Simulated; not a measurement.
All-electron atom: Cf54+ in [Kr] 4d8.

Calculated with a radial shooting solver on a logarithmic mesh with Libxc functionals: Dirac Kohn-Sham, BLYP, spin-unpolarised, spherical densities, finite nucleus; open shells fill j = l - 1/2 first; Fermi nuclear charge, rms radius 5.84 fm (estimated from 0.836 A^(1/3) + 0.57 fm).

Energy parts (Ry):
| part | energy |
|---|---|
| total | -61894.2375 |
| kinetic | 79655.2835 |
| electron-nucleus | -153208.5227 |
| Hartree | 12506.0097 |
| exchange-correlation | -847.0080 |

Orbitals (lengths in bohr, moments of r in powers of bohr; r(max) is where P^2 peaks; r(90%) holds 90 % of the orbital's charge):
orbital  occ.  eigenvalue (Ry)      <r^2>  <1/r>  r(90%)    r(max)
1s1/2       2        -10137.74  0.0002181  137.8  0.0231  0.007213
2s1/2       2        -2107.344   0.003176  35.38  0.0814   0.04398
2p1/2       2        -2046.249   0.002151  35.41  0.0700   0.03075
2p3/2       4        -1659.029   0.003306  24.54  0.0847   0.04049
3s1/2       2        -691.7403    0.02027  12.89   0.196    0.1242
3p1/2       2        -663.8560    0.01804  12.81   0.188    0.1144
3p3/2       4        -571.3298    0.02375  9.935   0.214    0.1332
3d3/2       4        -528.0361    0.01763  9.809   0.190    0.1019
3d5/2       6        -509.8990    0.01911  9.272   0.197    0.1067
4s1/2       2        -310.6969    0.08272  5.970   0.385    0.2662
4p1/2       2        -298.0298    0.08040  5.888   0.382    0.2604
4p3/2       4        -268.2351    0.09870  4.895   0.422    0.2911
4d3/2       4        -248.8229    0.09151  4.768   0.413    0.2744
4d5/2       4        -242.9885    0.09642  4.579   0.423    0.2824
5s1/2       0        -174.8368     0.2502  3.305   0.658    0.4835
5p1/2       0        -168.7388     0.2516  3.254   0.663    0.4837
5p3/2       0        -156.3349     0.2958  2.824   0.717    0.5277

The highest occupied level is 4d5/2 at -3306.0 eV. The electron density at the nucleus is 1.027e+07 e/bohr^3. For comparison, the ionisation energy in NIST's Atomic Spectra Database is 3340 eV (theoretical). In exact Kohn-Sham theory the highest level is minus the ionisation energy, but local and semilocal functionals leave it too shallow, through self-interaction and a potential that decays too fast; potentials with the right tail come closer.

Beside tabulated values, note that spin-unpolarised runs miss the spin-polarisation part of the exchange energy of open shells.

Run time: the calculation behind this took 0.1 s on one thread (processor not recorded).
